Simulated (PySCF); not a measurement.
These are B3LYP-D3(BJ)/def2-TZVP // BP86-D3(BJ)/def2-SVP (PySCF) values and carry that method's errors. Isolated molecules, 0 K electronic values unless said otherwise. B3LYP has the VWN-RPA correlation part, as in Gaussian. 

Reference species: [Zr(Cl)(CH3)3] (neutral, multiplicity 1).

* **HOMO–LUMO gap**: 5.83 eV
* **HOMO**: -7.58 eV
* **mean distance from the central atom to its bonded neighbours**: 2.252 Å
* **coordination number**: 4

Changed species: [Zr(CH3)4] (4 of 4 Cl replaced by CH3; the reference has 3 of 4 Cl replaced by CH3).

Question: Predict the effect on the HOMO–LUMO gap, HOMO, mean distance from the central atom to its bonded neighbours and coordination number.

Answer: the HOMO–LUMO gap rises by 0.33 eV, to 6.16 eV; the HOMO goes up by 0.40 eV, to -7.18 eV; the mean distance from the central atom to its bonded neighbours decreases by 0.029 Å, to 2.223 Å; the coordination number stays essentially unchanged.
